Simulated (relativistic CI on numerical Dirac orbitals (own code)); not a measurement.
## Pa55+: computed level list

Calculated at this level of theory: Dirac-Coulomb-Breit CI, KLI orbitals optimised for each configuration, model QED, unscaled Slater integrals (own radial code, finite nucleus).

Configurations in the expansion (outside the closed core [Ar] 3d10): 4s2 4p6, 4s2 4p5 4d, 4s2 4p5 4f, 4s 4p6 4d, 4s 4p6 4f, 4p6 4d 4f, 4s2 4p5 5s, 4p6 4d2, 4p5 4d3, 4p5 4d2 4f, 4p5 4d2 5s, 4p6 4f2, 4p5 4d 4f2, 4p5 4f3, 4p5 4f2 5s. Double excitations out of closed p, d and f shells are left out; levels of such configurations are missing from the list, as are those of other unlisted configurations, and high levels can miss mixing partners.

| No. | Configuration | Term | J | E (eV) | % | Next component (%) | Lifetime (s) |
| --- | --- | --- | --- | --- | --- | --- | --- |
| 1 | 4s2 4p6 | 1S | 0 | 0.00 | 100 |  |  |
| 2 | 4s2 4p5 4d | 3P° | 0 | 209.93 | 100 |  |  |
| 3 | 4s2 4p5 4d | 3P° | 1 | 217.58 | 67 | 32 3D° | 5.22e-11 |
| 4 | 4s2 4p5 4d | 3F° | 3 | 220.22 | 55 | 37 1F° | 2.42e-02 |
| 5 | 4s2 4p5 4d | 3D° | 2 | 222.29 | 53 | 19 3F° | 1.75e-03 |
| 6 | 4s2 4p5 4d | 3F° | 4 | 273.16 | 100 |  | 1.16e-06 |
| 7 | 4s2 4p5 4d | 1D° | 2 | 276.67 | 47 | 43 3P° | 8.27e-07 |
| 8 | 4s2 4p5 4d | 3D° | 3 | 283.93 | 70 | 28 1F° | 7.58e-07 |
| 9 | 4s2 4p5 4d | 1P° | 1 | 307.70 | 54 | 25 3D° | 4.76e-13 |
| 10 | 4s2 4p5 4d | 3F° | 2 | 500.92 | 73 | 21 1D° | 4.44e-09 |
| 11 | 4s2 4p5 4d | 1P° | 1 | 527.86 | 45 | 43 3D° | 1.23e-13 |
| 12 | 4s2 4p5 4f | 3D | 1 | 530.64 | 98 | 2 4s 4p6 4d 3D | 1.50e-12 |
| 13 | 4s2 4p5 4f | 3D | 2 | 538.62 | 65 | 34 3F | 1.27e-12 |
| 14 | 4s2 4p5 4f | 3G | 4 | 539.93 | 55 | 41 1G | 1.05e-12 |
| 15 | 4s2 4p5 4f | 3F | 3 | 544.38 | 53 | 23 3G | 1.00e-12 |
| 16 | 4s2 4p5 4f | 3G | 5 | 553.80 | 100 |  | 1.50e-12 |
| 17 | 4s2 4p5 4f | 1F | 3 | 557.57 | 47 | 40 3D | 1.60e-12 |
| 18 | 4s2 4p5 4d | 3P° | 2 | 559.95 | 45 | 37 3D° | 4.38e-09 |
| 19 | 4s2 4p5 4f | 3F | 4 | 563.10 | 70 | 25 1G | 1.43e-12 |
| 20 | 4s2 4p5 4d | 3F° | 3 | 563.41 | 43 | 34 1F° | 4.24e-09 |
| 21 | 4s2 4p5 4f | 1D | 2 | 564.50 | 64 | 21 3F | 1.74e-12 |
| 22 | 4s 4p6 4d | 3D | 1 | 671.42 | 98 | 2 4s2 4p5 4f 3D | 1.42e-13 |
| 23 | 4s 4p6 4d | 3D | 2 | 675.05 | 69 | 29 1D | 1.56e-13 |
| 24 | 4s 4p6 4d | 3D | 3 | 726.10 | 98 | 1 4s2 4p5 4f 3F | 1.64e-13 |
| 25 | 4s 4p6 4d | 1D | 2 | 737.49 | 71 | 29 3D | 1.62e-13 |
| 26 | 4s2 4p5 4f | 3G | 3 | 822.74 | 72 | 20 1F | 1.04e-12 |
| 27 | 4s2 4p5 4f | 3F | 2 | 831.85 | 44 | 35 1D | 9.54e-13 |
| 28 | 4s2 4p5 4f | 3D | 3 | 841.76 | 52 | 30 3F | 1.01e-12 |
| 29 | 4s2 4p5 4f | 3G | 4 | 842.23 | 40 | 34 1G | 1.51e-12 |
| 30 | 4s 4p6 4f | 3F° | 2 | 990.55 | 100 |  | 1.50e-13 |
| 31 | 4s 4p6 4f | 3F° | 3 | 992.82 | 75 | 25 1F° | 1.44e-13 |
| 32 | 4s 4p6 4f | 3F° | 4 | 1007.29 | 100 |  | 1.50e-13 |
| 33 | 4s 4p6 4f | 1F° | 3 | 1012.55 | 75 | 25 3F° | 1.52e-13 |
| 34 | 4s2 4p5 5s | 3P° | 2 | 1199.11 | 100 |  | 5.90e-11 |
| 35 | 4s2 4p5 5s | 1P° | 1 | 1201.82 | 66 | 34 3P° | 7.04e-14 |
| 36 | 4p6 4d2 | 3F | 2 | 1345.38 | 71 | 24 1D |  |
| 37 | 4p6 4d2 | 3P | 0 | 1358.05 | 67 | 32 1S |  |
| 38 | 4p6 4d2 | 3F | 3 | 1401.43 | 99 | 1 4p5 4d2 4f 3F |  |
| 39 | 4p6 4d2 | 3P | 2 | 1407.16 | 50 | 28 1D |  |
| 40 | 4p6 4d2 | 1G | 4 | 1409.16 | 73 | 26 3F |  |
| 41 | 4p6 4d2 | 3P | 1 | 1409.25 | 99 | 1 4p5 4d2 4f 3P |  |
| 42 | 4p6 4d2 | 3F | 4 | 1462.06 | 73 | 26 1G |  |
| 43 | 4p6 4d2 | 1D | 2 | 1466.81 | 47 | 46 3P |  |
| 44 | 4p6 4d2 | 1S | 0 | 1480.15 | 67 | 32 3P |  |
| 45 | 4s2 4p5 5s | 3P° | 0 | 1484.87 | 100 |  | 5.76e-11 |

Energies count from the lowest computed level; ° marks odd parity; lifetimes are radiative, by E1, M1, E2, M2, E3 decay to levels of this space only; some are left blank where a channel outside the calculation adds to the decay or the decay crosses a small, uncertain gap.

The mean weight of the leading LS term, summed over parents, in these 45 levels is 71 %, and that of the leading jj configuration (from the same eigenvectors) 99 %, so jj coupling describes them better and the LS labels are nominal.

At this charge energies of transitions that change n are usually good to better than 1 %, and those within a shell (Δn = 0) to a few per cent.

LS names give the leading component of a level, which can be under half, so a name can repeat, a term be missing and a line seem to break the LS rules.

The calculation behind this took 1.4 s of wall time on one thread of Arm Neoverse V1. The host was shared with other jobs.
